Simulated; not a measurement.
CN, charge +1, singlet, at a GFN2-xTB geometry (a state made from the parent by changing its charge). Base run: the program with B3LYP/6-31G.

The program was given this input:
Input:
```yaml
crystal:
  periodic: [false, false, false]
  atoms:
    - {symbol: C, position_ang: [-0.00000000, -0.00000000, -0.59337256]}
    - {symbol: N, position_ang: [0.00000000, 0.00000000, 0.50860505]}
basis:
  gaussian:
    orbitals: 6-31G
hamiltonian:
  xc: b3lyp
total_charge: 1
```

The base run was repeated with changes; each row names its change, and settings that it needs were set with it.

```tsv
change	E (Eh)
base	-92.10890
functional = pbe	-92.02121
functional = b3lyp5	-92.06419
functional = blyp	-92.12044
functional = blyp; dispersion = d4	-92.12115
functional = PBE-QIDH	-91.94511
functional = pbe; dispersion = d3bjatm	-92.02175
functional = lc_wpbe	-92.01156
functional = revpbe	-92.11435
functional = B2GP-PLYP	-91.99832
functional = BHLYP	-92.03070
functional = pbe0; dispersion = d3bj	-91.99293
functional = r2scan	-92.05722
```

Total energies compare only within one method and basis.
